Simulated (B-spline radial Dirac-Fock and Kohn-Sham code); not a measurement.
**Energy-loss ionisation edge L2 (2p1/2) of Sb**

System: the free antimony atom in the configuration 1s2 2s2 2p6 3s2 3p6 3d10 4s2 4p6 4d10 5s2 5p3. Calculated with a radial finite-basis atomic code, using the first Born approximation with generalised oscillator strengths from a Dirac-Hartree-Slater potential (longitudinal and transverse terms; continuum final states only, so no white lines or fine structure). The edge is taken at 4380.0 eV (tabulated value).

Input file task.json (cfg lists n, l and occupation; rrms is the nuclear radius in fm):

```json
{"items": [{
  "Z": 51,
  "q": 0,
  "cfg": [[1, 0, 2], [2, 0, 2], [2, 1, 6], [3, 0, 2], [3, 1, 6], [3, 2, 10], [4, 0, 2], [4, 1, 6], [4, 2, 10], [5, 0, 2], [5, 1, 3]],
  "A": 121,
  "rrms": 4.6802,
  "do": "eels",
  "beams": [[80, 5], [80, 50], [80, 100], [100, 5], [100, 50], [120, 10], [120, 20], [120, 50], [120, 100], [200, 10], [200, 20], [200, 50], [200, 100], [300, 20]],
  "edges": {"L2": 4380.0}
}]}
```

Launch: `python xray2_run.py task.json out`

Edge shape dσ/dE in barn per eV:

| E − edge (eV) | 120 kV, 100 mrad | 200 kV, 10 mrad | 200 kV, 100 mrad |
| --- | --- | --- | --- |
| 1 | 0.162 | 0.0198 | 0.146 |
| 3 | 0.207 | 0.0255 | 0.186 |
| 6 | 0.239 | 0.0295 | 0.214 |
| 10 | 0.248 | 0.0306 | 0.222 |
| 15 | 0.247 | 0.0302 | 0.221 |
| 20 | 0.246 | 0.0299 | 0.220 |
| 30 | 0.248 | 0.0298 | 0.222 |
| 40 | 0.251 | 0.0302 | 0.225 |
| 50 | 0.253 | 0.0303 | 0.227 |
| 65 | 0.252 | 0.0301 | 0.226 |
| 80 | 0.249 | 0.0296 | 0.223 |
| 100 | 0.245 | 0.0289 | 0.220 |
| 125 | 0.241 | 0.0282 | 0.217 |
| 150 | 0.237 | 0.0275 | 0.213 |
| 200 | 0.228 | 0.0259 | 0.206 |
| 250 | 0.220 | 0.0246 | 0.199 |
| 300 | 0.211 | 0.0232 | 0.192 |

For the first setting the maximum lies 50 eV above the edge. The intensity 300 eV above the edge is 84 % of the maximum.
